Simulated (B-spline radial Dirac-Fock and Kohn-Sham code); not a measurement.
## The M4-N67N67 Auger spectrum of Md²⁷⁺

System: Md²⁷⁺ in the configuration [Xe] 4f14 5d6.

Model: multi-electron Dirac-Fock with separately optimised hole states, Breit and Lamb-shift corrections added in first order. Program: a radial atomic solver. The two-hole levels come from diagonalising the Coulomb interaction among the jj configurations; intensities are independent-particle Coulomb rates. Kinetic energies are from the vacuum level. Correlation energy is missing from these numbers. Open outer shells are spectators and are not coupled to the holes.

| kinetic energy (eV) | J | leading jj holes (weight) | leading LS term (weight) |
| --- | --- | --- | --- |
| 2863.9 | 0 | N6N6 (0.96) | ¹S0 (0.62) |
| 2878.2 | 2 | N6N6 (0.96) | ¹D2 (0.46) |
| 2884.0 | 4 | N6N6 (1.00) | ³H4 (0.69) |
| 2892.4 | 1 | N6N7 (1.00) | ³P1 (1.00) |
| 2894.5 | 6 | N6N7 (0.98) | ¹I6 (0.94) |
| 2896.3 | 2 | N6N7 (0.94) | ³P2 (0.58) |
| 2902.3 | 3 | N6N7 (1.00) | ³F3 (1.00) |
| 2902.7 | 4 | N6N7 (1.00) | ¹G4 (0.37) |
| 2904.9 | 0 | N7N7 (0.96) | ³P0 (0.62) |
| 2905.0 | 5 | N6N7 (1.00) | ³H5 (1.00) |
| 2915.6 | 2 | N7N7 (0.98) | ¹D2 (0.53) |
| 2922.1 | 4 | N7N7 (1.00) | ³F4 (0.60) |
| 2923.8 | 6 | N7N7 (0.98) | ³H6 (0.94) |

The intensity is shared as follows: 2894.5 eV 50.9 %, 2884.0 eV 20.5 %, 2905.0 eV 11.1 %, 2902.7 eV 7.4 %, 2878.2 eV 4.5 %, 2902.3 eV 2.6 %, 2896.3 eV 0.8 %, 2863.9 eV 0.8 %, 2892.4 eV 0.5 %, 2915.6 eV 0.4 %, 2922.1 eV 0.2 %, 2923.8 eV 0.1 %, 2904.9 eV 0.0 %.

The strongest line, by its leading LS label ¹I6, lies at 2894.5 eV. The mean weight of the leading component is 0.98 in jj and 0.72 in LS coupling, so jj labels describe these levels better.

Values without a named source are computed, but for edge energies of neutral atoms, which are taken from tables.
